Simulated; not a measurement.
Consider the ligand exchange at a Ge–C bond: `C=[CH][GeH2][CH2]F` + NH₃ → `[NH2][GeH2][CH2]F` + ethylene.

Program: an electronic-structure code. Geometries: PBE0-D4/def2-TZVP. ΔE: electronic, gas phase. CBS: MP2 limit from def2 TZ/QZ plus the TZ coupled-cluster correction, frozen cores. This one scheme is used for every species. DFT in def2-TZVPP. For Ge outer-core shells are correlated without core-valence functions, which leaves a few kJ/mol of doubt a bond. Scalar relativity is left out up to krypton. One conformer a species, not always the lowest.

| species | PBE0 energy (Eh) |
| --- | --- |
| `C=[CH][GeH2][CH2]F` | -2294.91479 |
| NH₃ | -56.51575 |
| `[NH2][GeH2][CH2]F` | -2272.92135 |
| `C=C` | -78.51356 |

Q: Work out ΔE.

A: ΔE = (-2272.92135) + (-78.51356) − (-2294.91479) − (-56.51575) = -0.00437 Eh = -0.12 eV. CCSD(T)/CBS gives -0.11 eV.

Largest T1 diagnostic among the species: 0.011.

In def2-TZVPP, CCSD(T) changes the Hartree–Fock value by +0.13 eV (the triples alone add +0.02 eV) and MP2 changes it by +0.15 eV. The D4 term adds +0.04 eV with B3LYP and +0.02 eV with PBE0; it sums over pairs of atoms, weighted by their polarisabilities, and B3LYP, whose exchange is more repulsive, gets the larger term.

B3LYP here is the variant with VWN-RPA as its local correlation; programs differ in this.

Wall times of runs on species here (4 to 12 atoms): PBE0-D4/def2-TZVPP single point (4 runs), 0.46 to 3.7 s each; PBE0-D4/def2-TZVP relaxation (4 runs), 2.4 to 92 s each; PBE0-D4/def2-TZVP vibrational analysis (3 runs), 7.5 s to 1.9 min each; CCSD(T)/def2-TZVPP single point (4 runs), 1.6 s to 5.8 min each. They ran on 2 to 4 threads of AMD EPYC 7R13 or Arm Neoverse V1. The hosts were shared, and the program was a development build.
